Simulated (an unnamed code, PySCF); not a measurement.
System: H4OF (charge +1, singlet). SMILES: F.[OH3+]
Geometry: optimised at B3LYP-D3(BJ)/def2-TZVP (unnamed code).

Unscaled harmonic wavenumbers (cm⁻¹) in rising order, each level at the stationary point that it reaches from this structure (no distance between atoms moves by over 0.3 Å); the order of modes can differ between levels, and a negative number is imaginary. B3LYP-D3(BJ)/def2-TZVP (PySCF, at the structure above): 170, 331, 365, 381, 548, 998, 1660, 1671, 2834, 3645, 3712, 3898.

HF/3-21G (unnamed code): 129, 391, 412, 418, 450, 1045, 1766, 1807, 2910, 3794, 3887, 3992. Zero-point energy 30.0 against 28.9 kcal/mol; where all levels lie over 400 cm⁻¹, the wavenumbers are on average 1.019 times those of B3LYP-D3(BJ)/def2-TZVP.

HF/6-31G* (unnamed code): 169, 289, 319, 354, 556, 1091, 1830, 1844, 3345, 3866, 3943, 4185. Zero-point energy 31.2 against 28.9 kcal/mol; where all levels lie over 400 cm⁻¹, the wavenumbers are on average 1.086 times those of B3LYP-D3(BJ)/def2-TZVP.

B3LYP/6-31G* (unnamed code): 176, 362, 372, 401, 645, 1133, 1695, 1708, 2685, 3607, 3680, 3810. Zero-point energy 29.0 against 28.9 kcal/mol; where all levels lie over 400 cm⁻¹, the wavenumbers are on average 1.033 times those of B3LYP-D3(BJ)/def2-TZVP.
